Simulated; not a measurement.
Re2+, 73 electrons, occupied as [Kr] 4d10 4f14 5s2 5p5 5d5 6d1 (not the ground configuration). All-electron calculation, Dirac Kohn-Sham, LDA (Slater exchange, Perdew-Wang correlation), spin-unpolarised, spherical densities, point nucleus; open shells fill j = l - 1/2 first. Program: a radial shooting solver on a logarithmic mesh with Libxc functionals.

X-ray form factor f0, the Fourier transform of the density (f0(0) = 73):

sin(theta)/lambda (1/angstrom),f0 (electrons)
0.05,71.934
0.1,69.494
0.15,66.541
0.2,63.253
0.25,59.764
0.3,56.281
0.4,49.849
0.5,44.334
0.6,39.626
0.8,31.990
1,26.166
1.25,21.033
1.5,17.770
2,14.051

Run time: the calculation behind this took 0.24 s (wall time) on one thread (processor not recorded).
